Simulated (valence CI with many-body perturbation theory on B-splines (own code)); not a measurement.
Values are calculated unless marked as measured or tabulated.
Energy levels of Ts⁴⁶⁺

Method: configuration interaction combined with many-body perturbation theory (CI+MBPT): three valence electrons over a frozen Dirac-Fock core [Xe] 4f14, radial functions for each j: 7 s, 7 p, 8 d, 6 f, 4 g, 1 h, with the one-electron correlation potential Σ1, the two-electron term Σ2, the three-electron term Σ3, Breit, model QED; selected CI, second order for the rest, scaled by the run's own slope (own B-spline code, finite nucleus).

No measured spectrum was set against this ion. As an estimate, large intervals hold to a few tenths of a per cent, small ones and those within an open d or f shell to about a per cent. The list stops below the first excitations out of the core. Only levels of the ground parity were solved; by the run's estimate the other parity begins above the list, which can be wrong where configurations are misplaced. The start configuration was taken from a lighter ion of the sequence.

Levels 1 to 16 of 16, with energies above the lowest level, (5d3/2^3) J=3/2. "Leading %" is the weight of the configuration and term that name the level; weights of strongly mixed levels are sums over their largest components and can fall short, so below about 35 % the name and the second component can differ from the true leading terms, or belong to a minority configuration. In the jj column 3d3/2^4 stands for four electrons in 3d with j = 3/2.

```csv
No.,Configuration,Term,J,E (cm⁻¹),Leading %,Second component,g,Leading jj
1,5d3,2D,3/2,0,43,39 % 5d3 4F,0.763,5d3/2^3 (100 %)
2,5d3,4F,5/2,404900,78,19 % 5d3 2D,1.064,5d3/2^2 5d5/2 (100 %)
3,5d3,4P,3/2,419230,38,35 % 5d3 4F,1.155,5d3/2^2 5d5/2 (100 %)
4,5d3,4P,1/2,435330,55,44 % 5d3 2P,1.774,5d3/2^2 5d5/2 (100 %)
5,5d3,2H,9/2,435350,50,40 % 5d3 2G,1.026,5d3/2^2 5d5/2 (100 %)
6,5d3,2G,7/2,436430,51,25 % 5d3 4F,1.033,5d3/2^2 5d5/2 (99 %)
7,5d3,2D,5/2,503430,52,25 % 5d3 2F,1.202,5d3/2^2 5d5/2 (99 %)
8,5d3,4F,7/2,834680,73,25 % 5d3 2G,1.145,5d3/2 5d5/2^2 (100 %)
9,5d3,4F,9/2,850940,47,39 % 5d3 2H,1.132,5d3/2 5d5/2^2 (100 %)
10,5d3,4P,3/2,861160,40,36 % 5d3 2D,1.097,5d3/2 5d5/2^2 (100 %)
11,5d3,2P,1/2,869730,55,44 % 5d3 4P,1.554,5d3/2 5d5/2^2 (100 %)
12,5d3,4P,5/2,870070,50,28 % 5d3 2D,1.343,5d3/2 5d5/2^2 (99 %)
13,5d3,2H,11/2,877760,100,,1.086,5d3/2 5d5/2^2 (100 %)
14,5d3,2F,7/2,899510,73,25 % 5d3 2G,1.077,5d3/2 5d5/2^2 (100 %)
15,5d3,2F,5/2,900610,45,43 % 5d3 2D,1.071,5d3/2 5d5/2^2 (99 %)
16,5d3,2D,3/2,957040,85,11 % 5d3 2P,0.848,5d3/2 5d5/2^2 (99 %)
```

The ionisation energy to 5d2 3F_2 of the next ion comes out as 1863.5 eV. All 16 levels together are meant to be complete up to 1181600 cm⁻¹.

The calculation behind this took 89 s of wall time on one thread of Arm Neoverse N1. The host was shared with other jobs, which can slow a run.
